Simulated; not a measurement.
Species: C2H8B2, SMILES `BB(C)C` (charge 0, multiplicity 1).

### Question
Give a relaxed geometry from B3LYP-D3(BJ)/def2-TZVP.

### Answer
Several could match; the one computed here: the end point of this relaxation, one of several conformers (outside a Z-matrix the atoms follow the SMILES, hydrogens last).
Z-matrix (Å, degrees):
```
B
C 1 1.5791
H 2 1.0912 1 115.82
H 2 1.0937 3 108.87 1 -128.02
H 2 1.0992 3 106.49 4 -113.92
C 1 1.5794 2 118.01 3 -164.34
H 6 1.0912 1 115.92 2 165.96
H 6 1.0939 7 108.84 1 127.81
H 6 1.0993 7 106.60 8 113.88
B 1 1.6483 2 121.03 3 19.06
H 10 1.1971 1 123.24 2 88.27
H 10 1.1980 11 115.42 1 -179.87
```
